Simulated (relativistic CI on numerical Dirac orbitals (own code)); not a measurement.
Calculated at this level of theory: Dirac-Coulomb-Breit CI, orbitals from a KLI potential per configuration, a model potential for QED, unscaled Slater integrals (own radial code, finite nucleus).

CI space (outside the closed core [Kr] 4d10): 4f¹⁴5s²5p⁵, 4f¹⁴5s5p⁶, 4f¹⁴5s²5p⁴5d, 4f¹⁴5s5p⁵5d, 4f¹⁴5s²5p⁴5f, 4f¹³5s²5p⁶, 4f¹⁴5s5p⁵5f, 4f¹⁴5s²5p⁴5g, 4f¹⁴5s²5p⁴6s, 4f¹⁴5p⁶5d, 4f¹⁴5s5p⁴5d², 4f¹⁴5s5p⁵5g, 4f¹⁴5s²5p⁴6p, 4f¹³5s²5p⁵5d, 4f¹⁴5s²5p³5d5f, 4f¹⁴5p⁶6s, 4f¹⁴5s²5p⁴6d, 4f¹⁴5s5p⁵6s, 4f¹⁴5p⁶5f, 4f¹⁴5s5p⁴5d6s, 4f¹⁴5s²5p³5f6s, 4f¹⁴5s5p⁵6p, 4f¹⁴5s²5p³5d², 4f¹⁴5s²5p²5d³, 4f¹⁴5s5p³5d³, 4f¹⁴5s²5p²5d²5f, 4f¹⁴5s5p³5d²5f, 4f¹⁴5p⁵5d², 4f¹⁴5p⁴5d³, 4f¹⁴5p⁴5d²5f, 4f¹³5p⁶5d², 4f¹⁴5s²5p³5d6s, 4f¹⁴5s²5p²5d²6s, 4f¹⁴5s5p³5d²6s, 4f¹⁴5s²5p²5d5f6s, 4f¹⁴5s5p³5d5f6s, 4f¹⁴5s²5p³6s², 4f¹⁴5s²5p²5d6s², 4f¹⁴5s5p³5d6s², 4f¹⁴5s²5p²5f6s², 4f¹⁴5s5p³5f6s². Double excitations out of closed p, d and f shells are left out; levels of such configurations are missing from the list, as are those of other unlisted configurations, and high levels can miss mixing partners. These lack a partner that the ground configuration has and come out too high: 4f¹⁴5s²5p⁴5g, 4f¹⁴5s5p⁵5g, 4f¹⁴5s²5p⁴6p, 4f¹³5s²5p⁵5d, 4f¹⁴5s²5p⁴6d.

At this charge energies of transitions that change n are usually good to better than 1 %, and those within a shell (Δn = 0) to a few per cent.

Outline of the computed level scheme of Rn XX. Lowest level of each configuration: 4f¹⁴5s²5p⁵ ²P°3/2 at 0.000 eV; 4f¹⁴5s²5p⁴5d ⁴D3/2 at 78.978 eV; 4f¹⁴5s5p⁶ ²S1/2 at 99.800 eV; 4f¹³5s²5p⁶ ²F°7/2 at 141.382 eV; 4f¹⁴5s²5p³5d² ⁴F°3/2 at 161.569 eV; 4f¹⁴5s5p⁵5d ⁴P°1/2 at 166.633 eV.

Some strong electric-dipole decays among the lowest 45 levels: 4f¹⁴5s²5p⁴5d ²S1/2 → 4f¹⁴5s²5p⁵ ²P°3/2 (1.1e+12 s⁻¹); 4f¹⁴5s²5p⁴5d ²D5/2 → 4f¹⁴5s²5p⁵ ²P°3/2 (8.3e+11 s⁻¹); 4f¹⁴5s²5p⁴5d ²P3/2 → 4f¹⁴5s²5p⁵ ²P°3/2 (7.7e+11 s⁻¹); 4f¹⁴5s²5p⁴5d ²D3/2 → 4f¹⁴5s²5p⁵ ²P°1/2 (7.6e+11 s⁻¹); 4f¹⁴5s²5p⁴5d ²P1/2 → 4f¹⁴5s²5p⁵ ²P°1/2 (6.9e+11 s⁻¹); 4f¹⁴5s²5p⁴5d ²D3/2 → 4f¹⁴5s²5p⁵ ²P°1/2 (3.5e+11 s⁻¹); 4f¹⁴5s²5p⁴5d ²D5/2 → 4f¹⁴5s²5p⁵ ²P°3/2 (2.8e+11 s⁻¹); 4f¹⁴5s5p⁶ ²S1/2 → 4f¹⁴5s²5p⁵ ²P°3/2 (2.4e+11 s⁻¹).

LS names give the leading component of a level, which can be under half, so a name can repeat, a term be missing and a line seem to break the LS rules.

Timing: the run behind this needed 24 s (wall time) on one thread of AMD EPYC 7R43 (Zen 3). The host was shared, so the time is rough.
